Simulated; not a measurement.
Reactions of `C[O][Ga]([OH])[F]`.

Gas-phase electronic energies from the program, PBE0-D4/def2-TZVP geometries. CCSD(T)/CBS adds triple-zeta CCSD(T) − MP2 to the extrapolated MP2 energy (def2 sets, frozen cores). This one scheme is used for every species. For Br, Ga outer-core shells are correlated without core-valence functions, which leaves a few kJ/mol of doubt a bond. Scalar relativity is left out up to krypton. One conformer a species, not always the lowest.

Order these by ΔE at CCSD(T)/CBS, lowest first. (An estimate is asked.)
A. `C[O][Ga]([OH])[F]` + CH₃OH → `C[O][Ga]([OH])[O]C` + H–F
B. `C[O][Ga]([OH])[F]` → `[OH][Ga]([OH])[CH2]F`
C. `C[O][Ga]([OH])[F]` + HBr → `[OH][Ga]([F])[Br]` + CH₃OH

C (-71.3 kJ/mol), A (+23.3 kJ/mol), B (+89.6 kJ/mol).

Largest T1 diagnostic: 0.014, for `C[O][Ga]([OH])[F]`.

Wall-clock times of runs on species here: PBE0-D4/def2-TZVP vibrational analysis (5 runs), 1.2 s to 2.9 min each. They ran on 2 to 4 threads of AMD EPYC 7R13 or Intel Xeon Platinum 8488C (where recorded). Some shared hosts; development build.
